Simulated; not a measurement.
Born–Oppenheimer molecular dynamics of C₂H₇NSi₂ (12 atoms, charge 0, multiplicity 1). It starts from a relaxed structure.

These are results of an electronic-structure code, RHF/STO-3G, not measurements.

```
ensemble        : NVT, Nosé–Hoover chain
time step       : 1 fs
steps asked     : 266
set temperature : 500 K
thermostat      : time constant 300 fs, chain length 5
seed            : 47509
```

Frames 10 fs apart, positions in Å.

Velocities at 40.0 fs (Å/ps):

```
N -4.76 5.36 -2.95
C -2.62 -0.20 0.32
C 3.47 4.32 2.11
Si 4.10 -5.22 -0.44
Si -1.27 0.43 0.14
H -9.06 -1.62 3.20
H 2.83 -4.71 8.49
H -14.84 -19.44 -7.35
H 8.28 24.72 -8.92
H 5.01 -2.70 16.26
H -9.13 -16.35 -15.35
H -6.11 29.94 24.06
```

```xyz
12
Properties=species:S:1:pos:R:3 time_fs=40.0 energy_less_start_eV=0.307 T=268
N -1.685 1.323 0.930
C -0.904 0.181 0.707
C -1.078 -1.112 0.671
Si 0.641 -0.600 0.358
Si 1.629 -0.072 -1.589
H -2.469 1.221 1.569
H -1.151 2.143 1.184
H -1.931 -1.813 0.712
H 1.511 -0.779 1.494
H 2.925 0.495 -1.456
H 1.794 -1.307 -2.295
H 0.854 0.776 -2.429
12
Properties=species:S:1:pos:R:3 time_fs=50.0 energy_less_start_eV=0.337 T=250
N -1.737 1.384 0.892
C -0.925 0.202 0.741
C -1.027 -1.099 0.656
Si 0.662 -0.645 0.359
Si 1.617 -0.084 -1.594
H -2.492 1.175 1.578
H -1.163 2.112 1.340
H -1.806 -1.914 0.697
H 1.646 -0.587 1.420
H 2.891 0.433 -1.273
H 1.733 -1.169 -2.475
H 0.849 0.971 -2.134
12
Properties=species:S:1:pos:R:3 time_fs=60.0 energy_less_start_eV=0.456 T=160
N -1.760 1.398 0.876
C -0.883 0.204 0.761
C -0.995 -1.098 0.636
Si 0.661 -0.639 0.367
Si 1.601 -0.101 -1.589
H -2.610 1.163 1.438
H -1.243 2.135 1.412
H -1.732 -1.930 0.743
H 1.614 -0.715 1.448
H 2.914 0.308 -1.258
H 1.703 -0.897 -2.716
H 0.923 1.050 -2.055
12
Properties=species:S:1:pos:R:3 time_fs=70.0 energy_less_start_eV=0.227 T=333
N -1.713 1.319 0.874
C -0.884 0.212 0.761
C -1.028 -1.085 0.654
Si 0.669 -0.601 0.377
Si 1.597 -0.097 -1.593
H -2.654 1.092 1.218
H -1.349 2.130 1.407
H -1.866 -1.772 0.650
H 1.564 -0.945 1.432
H 2.981 0.157 -1.371
H 1.514 -1.014 -2.650
H 1.028 1.146 -1.986
12
Properties=species:S:1:pos:R:3 time_fs=80.0 energy_less_start_eV=0.345 T=246
N -1.703 1.294 0.866
C -0.852 0.190 0.793
C -1.055 -1.089 0.632
Si 0.657 -0.575 0.393
Si 1.608 -0.087 -1.600
H -2.659 1.039 1.117
H -1.350 2.031 1.465
H -1.886 -1.702 0.514
H 1.597 -0.883 1.398
H 3.043 -0.049 -1.543
H 1.180 -1.171 -2.420
H 1.117 1.167 -2.099
12
Properties=species:S:1:pos:R:3 time_fs=90.0 energy_less_start_eV=0.383 T=224
N -1.724 1.347 0.867
C -0.892 0.169 0.855
C -1.009 -1.110 0.560
Si 0.665 -0.568 0.402
Si 1.607 -0.097 -1.597
H -2.663 1.052 1.166
H -1.417 1.996 1.590
H -1.762 -1.798 0.437
H 1.558 -0.703 1.481
H 3.033 -0.270 -1.705
H 1.055 -1.090 -2.507
H 1.257 1.127 -2.267
12
Properties=species:S:1:pos:R:3 time_fs=100.0 energy_less_start_eV=0.263 T=313
N -1.754 1.359 0.914
C -0.950 0.166 0.837
C -0.980 -1.117 0.515
Si 0.697 -0.535 0.416
Si 1.595 -0.135 -1.618
H -2.746 1.198 1.139
H -1.380 1.989 1.649
H -1.643 -1.919 0.335
H 1.575 -0.723 1.517
H 3.011 -0.377 -1.557
H 1.035 -1.027 -2.634
H 1.421 1.249 -1.976
12
Properties=species:S:1:pos:R:3 time_fs=110.0 energy_less_start_eV=0.316 T=276
N -1.760 1.320 0.974
C -0.941 0.164 0.744
C -0.976 -1.114 0.499
Si 0.697 -0.476 0.431
Si 1.594 -0.172 -1.620
H -2.761 1.122 1.152
H -1.360 1.978 1.673
H -1.760 -1.862 0.322
H 1.621 -0.811 1.480
H 2.973 -0.492 -1.490
H 0.974 -0.847 -2.748
H 1.520 1.236 -1.794
12
Properties=species:S:1:pos:R:3 time_fs=120.0 energy_less_start_eV=0.308 T=290
N -1.760 1.264 0.997
C -0.913 0.200 0.703
C -0.980 -1.081 0.474
Si 0.673 -0.445 0.417
Si 1.608 -0.188 -1.593
H -2.659 0.890 1.369
H -1.390 1.847 1.759
H -1.788 -1.867 0.456
H 1.573 -0.712 1.518
H 2.911 -0.708 -1.731
H 0.889 -0.760 -2.685
H 1.683 1.169 -1.968
12
Properties=species:S:1:pos:R:3 time_fs=130.0 energy_less_start_eV=0.352 T=259
N -1.830 1.262 1.047
C -0.916 0.223 0.702
C -0.979 -1.057 0.459
Si 0.678 -0.451 0.381
Si 1.639 -0.193 -1.595
H -2.634 0.820 1.506
H -1.355 1.829 1.750
H -1.708 -1.907 0.507
H 1.506 -0.496 1.564
H 2.826 -0.933 -1.736
H 0.651 -0.818 -2.367
H 1.905 1.134 -1.972
12
Properties=species:S:1:pos:R:3 time_fs=140.0 energy_less_start_eV=0.281 T=314
N -1.899 1.272 1.112
C -0.973 0.225 0.704
C -0.964 -1.058 0.475
Si 0.704 -0.448 0.363
Si 1.669 -0.213 -1.611
H -2.707 0.908 1.601
H -1.490 2.017 1.684
H -1.702 -1.855 0.432
H 1.548 -0.508 1.513
H 2.763 -1.108 -1.672
H 0.668 -0.605 -2.505
H 2.030 1.105 -1.981
12
Properties=species:S:1:pos:R:3 time_fs=150.0 energy_less_start_eV=0.243 T=349
N -1.935 1.243 1.118
C -0.976 0.242 0.763
C -0.977 -1.055 0.494
Si 0.681 -0.412 0.371
Si 1.690 -0.238 -1.644
H -2.705 0.890 1.712
H -1.470 2.021 1.615
H -1.633 -1.867 0.446
H 1.615 -0.713 1.389
H 2.775 -1.167 -1.763
H 0.944 -0.424 -2.817
H 2.323 1.048 -1.812
```

Of the whole run (266 fs, mean temperature of the second half 300 K): The conserved energy stayed within 1.2 meV per atom of its start (net change 0.63 meV per atom), so the integration is sound. The mean temperature of the second half is 40 % below the set value. A run of 0.27 ps of so small a system gives no equilibrium averages. Limits of this set-up: minimal basis.

Run time: 11 min on 1 thread of Intel(R) Xeon(R) Processor @ 2.50GHz (Skylake/Cascade Lake), on a shared host, peak memory 0.098 GiB.
